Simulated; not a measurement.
Polarisabilities and homonuclear dispersion coefficients (atomic units). Code: a radial shooting solver on a logarithmic mesh with Libxc functionals. Model: scalar-relativistic Kohn-Sham, LB94 model potential, spin-polarised, spherical densities, finite nucleus; open shells are filled with parallel spins first (spin-orbit coupling, left out, can overturn this in heavy ions); Fermi nuclear charge, rms radius of each element as measured or else 0.836 A^(1/3) + 0.57 fm. Response by self-consistent Sternheimer equations with the Hartree and adiabatic LDA kernel, the relativistic mass of each level held fixed and spin-orbit coupling left out. For heavy and open-shell atoms this level of theory can miss by tens of per cent. "Uncoupled" leaves out the induced potential. Quadrupole and octupole values are given only where no p, d or f shell is open.

Md: configuration [Rn] 5f13 7s2; alpha1 (bohr^3) 76.09; alpha1, uncoupled 131.9; C6 918.1; recommended alpha1 109 +/- 20
Md+: configuration [Rn] 5f13 7s1; alpha1 (bohr^3) 34.44; alpha1, uncoupled 56.75; C6 276.5
Md2+: configuration [Rn] 5f13; alpha1 (bohr^3) 8.646; alpha1, uncoupled 20.87; C6 62.33
Md3+: configuration [Rn] 5f12; alpha1 (bohr^3) 6.380; alpha1, uncoupled 13.96; C6 44.49
Md4+: configuration [Rn] 5f11; alpha1 (bohr^3) 5.082; alpha1, uncoupled 10.40; C6 33.52
Md5+: configuration [Rn] 5f10; alpha1 (bohr^3) 4.218; alpha1, uncoupled 8.226; C6 26.12
Md6+: configuration [Rn] 5f9; alpha1 (bohr^3) 3.594; alpha1, uncoupled 6.755; C6 20.86

Recommended values: Schwerdtfeger and Nagle, table of static dipole polarisabilities (2023 update), measured or computed.

Run times: 7 timed runs behind this needed 3.8 to 9.4 s of wall time each (median 3.9 s), on one thread (processor not recorded).
